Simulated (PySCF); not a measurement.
A side-by-side comparison of computed properties.

First species: C4H6O2S.
Numbering: `[CH2:1]=[CH:2][S:3](=[O:4])(=[O:5])[CH:6]=[CH2:7]` (hydrogens: H8, H9 on C1; H10 on C2; H11 on C6; H12, H13 on C7)

Second species: C3H6FNO2.
SMILES: `CO[C@@H](F)C(N)=O`

Levels: CAM-B3LYP/def2-SVPD for dipole moment, HOMO energy, LUMO energy, HOMO–LUMO gap, static isotropic polarisability and electronic spatial extent ⟨r²⟩ about the centre of nuclear charge; TDDFT CAM-B3LYP/def2-SVPD for lowest singlet excitation; PBE0-D3(BJ)/def2-SVP for rotational constant A and rotational constant C. Geometries: PBE0-D3(BJ)/def2-SVP. Each structure is a single optimised conformer of the isolated species, non-relativistic unless stated; the electronic structure was computed with PySCF and density fitting.

The conformers computed, where there is a choice (atom-mapped SMILES and torsion angles):
- `[CH2:1]=[CH:2][S:3](=[O:4])(=[O:5])[CH:6]=[CH2:7]`: C1–C2–S3–O4 135°, C2–S3–C6–C7 -112°
- `[CH3:1][O:2][C@@H:3]([F:4])[C:5]([NH2:6])=[O:7]`: C1–O2–C3–F4 73°, O2–C3–C5–N6 -68°, H–N6–C5–C3 179°, H–N6–C5–C3 -1°

Question: Which has the higher dipole moment?

Answer: The first: 4.76 D against 3.11 D, a difference of 1.65 D.

Question: Which has the higher rotational constant C?

Answer: The first: 1.675 GHz against 1.666 GHz, a difference of 0.009 GHz.

Question: Which of the two has the higher ⟨r²⟩, and by how much?

Answer: The first: 838 bohr² against 781 bohr², a difference of 57 bohr².

Question: Which of the two has the higher S1 energy, and by how much?

Answer: The first: 5.78 eV against 5.57 eV, a difference of 0.21 eV.

Question: Which of the two has the higher LUMO energy, and by how much?

Answer: The second: 1.08 eV against -0.64 eV, a difference of 1.72 eV.

Question: Which has the higher rotational constant A?

Answer: The second: 4.517 GHz against 3.729 GHz, a difference of 0.788 GHz.

Question: Which has the higher static isotropic polarisability?

Answer: The first: 76.1 au against 54.8 au, a difference of 21.3 au.

Question: Which has the higher HOMO energy?

Answer: The second: -9.30 eV against -9.75 eV, a difference of 0.45 eV.

On the first: The dipole equals about 15.9 × 10⁻³⁰ C·m (1 D = 3.33564 × 10⁻³⁰ C·m). In wavenumbers S1 is 46600 cm⁻¹ (1 eV = 8065.54 cm⁻¹).

On the second: In wavenumbers S1 is 44900 cm⁻¹ (1 eV = 8065.54 cm⁻¹).

Wall-clock times with 13 atoms in the input: PBE0-D3(BJ)/def2-SVP geometry optimisation (2 runs), 38 to 57 s each; TDDFT CAM-B3LYP/def2-SVPD (2 runs), 62 s to 3.3 min each. They ran on one thread of Arm Neoverse N1 or Intel Xeon Platinum 8488C. Each time covers all that its run computed. The hosts were shared, so the times are rough.
